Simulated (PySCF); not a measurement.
Compound: Ag(CO)(CN), C2AgNO (singlet state).
Cartesian coordinates in Å at the PBE0-D3(BJ)/def2-SVP level; atoms count from 1:
```
atom  x, y, z in Å
Ag1    0.0091   -0.0070   -0.0081
C2     0.0858    0.0379    2.0214
O3     0.1299    0.0559    3.1447
C4    -0.0612   -0.0720   -2.0289
N5    -0.0888   -0.1253   -3.1912
```

Computed with PySCF 2.14.0, PBE0-D3(BJ)/def2-SVP geometry optimisation, gas phase, def2 core potentials past Kr.

Which atoms are bound to Ag1, and at what distances?

2 atoms: C4 2.023 Å, C2 2.031 Å. The nearest atom not counted as bound is O3, at 3.16 Å.

What is the shape at Ag1?

Linear: angle 179.4°.

What are the other bond lengths?

C2–O3 1.124 Å; C4–N5 1.164 Å.

Give some angles away from the centre.

Ag1–C2–O3 179.6°, Ag1–C4–N5 179.0°.

Charge 0, singlet. No PBE0-D3(BJ)/def2-SVP frequencies stand behind this structure, so it isn't proved a minimum.

The run took 49 s of wall time on one thread of an Intel Xeon Platinum 8259CL at 2.50 GHz, no GPU (shared host), and the process peaked at 0.35 GiB of memory. This is the geometry optimisation.
